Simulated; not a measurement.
Reactions of `C[S][Al]([CH3])[F]`.

Program: an electronic-structure code. Geometries: PBE0-D4/def2-TZVP. ΔE: electronic, gas phase. CCSD(T)/CBS adds triple-zeta CCSD(T) − MP2 to the extrapolated MP2 energy (def2 sets, frozen cores). This one scheme is used for every species. Double bonds are as drawn, so ΔE can hold a change between cis and trans. DFT in def2-TZVPP. Elements past krypton have def2 core potentials. For Br, Ge, Se, Sn outer-core shells are correlated without core-valence functions, which leaves a few kJ/mol of doubt a bond. Scalar relativity is left out up to krypton. One conformer a species, not always the lowest.

```csv
reaction,PBE-D4 (kJ/mol),MP2/CBS(def2) (kJ/mol),CCSD(T)/CBS(def2) (kJ/mol)
`C[S][Al]([CH3])[F]` + `[OH][Sn]([OH])([F])[Cl]` → `C[O][Sn]([OH])([F])[Cl]` + `C[S][AlH][F]`,103,112,105
`C[S][Al]([CH3])[F]` + `[OH][GeH2][SeH]` → `C[Se][GeH2][OH]` + `C[S][AlH][F]`,51,50,51
`C[S][Al]([CH3])[F]` + `O[SiH](Cl)Cl` → `CO[SiH](Cl)Cl` + `[CH3][Al]([F])[SH]`,30,35,29
`C[S][Al]([CH3])[F]` + `C/C=C(\F)OC` → `C[O][Al]([CH3])[F]` + `C/C=C(\F)SC`,-34,-48,-41
`C[S][Al]([CH3])[F]` + `[Cl][GeH2][Cl]` → `C[S][Al]([CH3])[Cl]` + `[F][GeH2][Cl]`,25,28,28
`C[S][Al]([CH3])[F]` + `NC[SiH](O)O` → `C[S][Al]([NH2])[F]` + `CC[SiH](O)O`,-114,-133,-128
`C[S][Al]([CH3])[F]` + `C#C[Si](Cl)(Cl)Cl` → `C[S][Al]([F])[Cl]` + `C#C[Si](C)(Cl)Cl`,-70,-76,-77
`C[S][Al]([CH3])[F]` + `C#C[SiH3]` → `C#[C][Al]([CH3])[F]` + `CS[SiH3]`,25,25,25
`C[S][Al]([CH3])[F]` + `CO[SiH](O)Br` → `CO[SiH](Br)OC` + `[CH3][Al]([F])[SH]`,38,43,37
```

Largest T1 diagnostic: 0.014, for `[OH][Sn]([OH])([F])[Cl]`.

Wall-clock times of runs on species here (5 to 13 atoms): PBE-D4/def2-TZVPP single point (26 runs), 0.85 to 6 s each on 2 to 4 threads, plus one NVIDIA H100 GPU for 3 of the runs; PBE0-D4/def2-TZVP vibrational analysis (17 runs), 28 s to 3.4 min each on 2 to 4 threads. They ran on various AMD EPYC and Arm Neoverse processors (where recorded). Some hosts and some GPUs were shared, and the program was a development build.
